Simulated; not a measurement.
Results of a calculation; reference values are marked as such.
All-electron atom: Tm in [Xe] 4f13 6s2. Level of theory: scalar-relativistic Kohn-Sham, BLYP, spin-polarised, spherical densities, point nucleus; open shells are filled with parallel spins first (spin-orbit coupling, left out, can overturn this in heavy ions) (a radial shooting solver on a logarithmic mesh with Libxc functionals).

Local quantities along the radius. ELF = 1/(1 + alpha^2) is the electron localisation function; alpha = (tau - tau_W)/tau_unif compares the Pauli kinetic energy density with that of the uniform gas (summed over spins); -r V(r) is the screened charge that the Kohn-Sham potential of spin up presents (atomic units); r v_xc is r times the local exchange-correlation potential of spin up (hartree bohr). tau is taken from the large components.

r (bohr)	ELF	alpha	-r V(r)	r v_xc
0.001934	0.999	0.02751	68.25	-0.1747
0.002269	0.999	0.02941	68.11	-0.1918
0.002685	0.999	0.03205	67.93	-0.2122
0.00315	0.999	0.03537	67.74	-0.2340
0.003697	0.998	0.03979	67.51	-0.2581
0.004373	0.998	0.04608	67.23	-0.2857
0.005132	0.997	0.05434	66.92	-0.3140
0.006071	0.996	0.06659	66.54	-0.3454
0.007124	0.993	0.08349	66.12	-0.3762
0.008361	0.988	0.1085	65.64	-0.4071
0.00989	0.978	0.1489	65.06	-0.4384
0.01161	0.958	0.2100	64.42	-0.4659
0.01362	0.913	0.3081	63.69	-0.4899
0.01611	0.815	0.4757	62.82	-0.5105
0.01891	0.657	0.7223	61.88	-0.5258
0.02219	0.477	1.047	60.81	-0.5386
0.02625	0.353	1.355	59.55	-0.5540
0.0308	0.333	1.416	58.20	-0.5812
0.03614	0.408	1.204	56.72	-0.6362
0.04276	0.558	0.8908	55.00	-0.7195
0.05018	0.685	0.6781	53.19	-0.7985
0.05888	0.742	0.5898	51.19	-0.8597
0.06965	0.711	0.6377	48.90	-0.8962
0.08174	0.581	0.8490	46.54	-0.9047
0.09592	0.409	1.202	44.01	-0.9007
0.1135	0.343	1.385	41.19	-0.9204
0.1332	0.446	1.115	38.40	-1.012
0.1575	0.633	0.7607	35.36	-1.140
0.1848	0.729	0.6091	32.38	-1.210
0.2169	0.690	0.6696	29.34	-1.204
0.2566	0.457	1.091	26.14	-1.130
0.3011	0.254	1.714	23.07	-1.058
0.3534	0.325	1.442	20.09	-1.122
0.418	0.588	0.8370	17.09	-1.313
0.4906	0.709	0.6407	14.31	-1.405
0.5757	0.684	0.6798	11.76	-1.397
0.681	0.545	0.9146	9.449	-1.313
0.7991	0.388	1.256	7.601	-1.216
0.9378	0.342	1.388	6.076	-1.155
1.109	0.429	1.154	4.782	-1.138
1.302	0.535	0.9325	3.785	-1.115
1.528	0.550	0.9043	2.977	-1.048
1.807	0.433	1.145	2.310	-0.9402
2.121	0.243	1.764	1.826	-0.8339
2.489	0.126	2.635	1.465	-0.7547
2.944	0.132	2.560	1.181	-0.7002
3.455	0.311	1.487	0.9862	-0.6779
4.087	0.684	0.6800	0.8281	-0.6543
4.796	0.888	0.3560	0.6977	-0.6092
5.628	0.945	0.2415	0.5852	-0.5465
6.658	0.952	0.2255	0.4777	-0.4642
7.813	0.923	0.2884	0.3781	-0.3741
9.169	0.806	0.4912	0.2964	-0.2955
10.85	0.420	1.176	0.2288	-0.2286
12.73	0.066	3.750	0.1755	-0.1754

On this mesh the ELF has minima near r = 0.031, 0.11, 0.30, 0.94, 2.5 bohr, which separate the shells, and maxima near 0.059 (0.74), 0.18 (0.73), 0.49 (0.71), 1.5 (0.55), 6.7 (0.95).

Run time: the calculation behind this took 0.78 s on one thread of Arm Neoverse V2. The host was shared with other jobs, which can slow a run.
